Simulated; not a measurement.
Reaction (ligand exchange at the Si–N bond): `CS[Si]N` + `O[SiH3]` → `CS[Si]O[SiH3]` + NH₃

Computed with an electronic-structure code on PBE0-D4/def2-TZVP structures; ΔE is electronic, products minus reactants. CBS: MP2 limit from def2 TZ/QZ plus the TZ coupled-cluster correction, frozen cores. This one scheme is used for every species. Functionals use def2-TZVPP. Each species was taken in one conformer, which may not be the lowest.

| level | ΔE (eV) |
| --- | --- |
| PBE0-D4 | -0.35 |
| ωB97M-V | -0.38 |
| HF/def2-TZVPP | -0.40 |
| CCSD/def2-TZVPP | -0.40 |

Q: What does CCSD(T)/CBS give? (Estimate.)

A: The calculation gave: -0.39 eV. The listed levels differ from it by 0.04, 0.01, -0.01, -0.01 eV.

Largest T1 diagnostic among the species: 0.014.

Leaving LDA and LC-ωPBE aside and taking each functional with its dispersion term where it has one, the values, not all of them listed here, spread over 0.12 eV, from BLYP-D4 to PBE-QIDH. The D4 term adds −0.06 eV with B3LYP and −0.04 eV with PBE0; it sums over pairs of atoms, weighted by their polarisabilities, and B3LYP, whose exchange is more repulsive, gets the larger term.

B3LYP here is the variant with VWN-RPA as its local correlation; programs differ in this.

CCSD(T)/CBS has its own doubt, a few kJ/mol and more with outer-core shells, so smaller differences from it don't rank the levels.

Wall-clock times of runs on species here (4 to 11 atoms): BLYP-D4/def2-TZVPP single point (4 runs), 0.46 to 1.6 s each; PBE0-D4/def2-TZVP vibrational analysis (4 runs), 7.5 s to 2.1 min each. They ran on 2 to 4 threads of various AMD EPYC, Arm Neoverse and Intel Xeon processors (where recorded). Some hosts were shared, so the times are rough. The program was a development build.
